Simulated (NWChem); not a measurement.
```tsv
	SMILES	formula	geometry optimised at
A	[SiH3][Cd][Br]	CdSiH3Br	PBE0/def2-SVP
B	[SiH3][Zn][Br]	ZnSiH3Br	PBE0/def2-SVP
C	[SiH3][Be][Br]	BeSiH3Br	PBE0/def2-SVP
D	[Mg]([Br])[SiH3]	MgSiH3Br	PBE0/def2-SVP
```

### Question
Rank by static isotropic polarisability, lowest first, as NWChem gives it at B3LYP/def2-SVPD; def2 core potentials past Kr.

### Answer
C (71.0 bohr³), B (83.1 bohr³), D (87.8 bohr³), A (91.8 bohr³)
